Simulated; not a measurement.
Energy difference R1 → P1, each structure at its B3LYP-D3(BJ)/def2-TZVP stationary point, reached from a drawn start; harmonic modes at that level show minima.
R1, H9NOSn2 (SMILES N.[SnH3][O][SnH3]) (charge 0, multiplicity 1):
```xyz
13

O      0.510     0.258     0.016
Sn    -1.308    -0.085     0.762
H     -1.456    -1.702     1.284
H     -2.517     0.496    -0.294
H     -1.282     0.937     2.167
Sn     1.887     1.456     0.758
H      1.263     3.052     0.798
H      3.199     1.310    -0.330
H      2.297     0.912     2.332
N     -0.803    -1.588    -1.672
H      0.092    -1.111    -1.609
H     -0.641    -2.588    -1.661
H     -1.241    -1.347    -2.553
```
P1, H9NOSn2 (SMILES [NH2][SnH3].[OH][SnH3]) (charge 0, multiplicity 1):
```
atom    x (Å)    y (Å)    z (Å)
----  -------  -------  -------
Sn    -1.3397  -1.3474  -0.0881
H     -2.4842  -2.5091  -0.6351
H     -1.3402  -0.0261  -1.1978
H     -1.7733  -0.7898   1.4695
N      0.4269  -2.3623   0.0464
H      1.1962  -1.7033   0.0849
H      0.5799  -2.9926  -0.7316
Sn     0.7403   2.3297  -0.1794
H     -0.8536   2.8915   0.0710
H      1.0841   1.9505  -1.8005
H      1.8966   3.3740   0.5309
O      0.9224   0.5631   0.7347
H      0.9444   0.6218   1.6953
```

P less R. No zero-point or thermal terms; no spin–orbit coupling. One arrangement of each flexible species, with no search for the lowest. No counterpoise correction.

Cores are frozen in the correlated methods. In cc and def2 sets filled d and f shells under p-block atoms count as core.

Programs: an electronic-structure code. All values are computed, each at the level named. Elements past Kr take the def2 small-core potentials, without spin–orbit coupling.

Task: One of these levels gives 10.86 kcal/mol for the reaction energy. Name it.
(A) HF/def2-SVPD
(B) PBE/def2-TZVPPD
(C) MP2/def2-SVPD

Result: C, MP2/def2-SVPD. The others give 9.20 (HF/def2-SVPD), 8.46 (PBE/def2-TZVPPD)
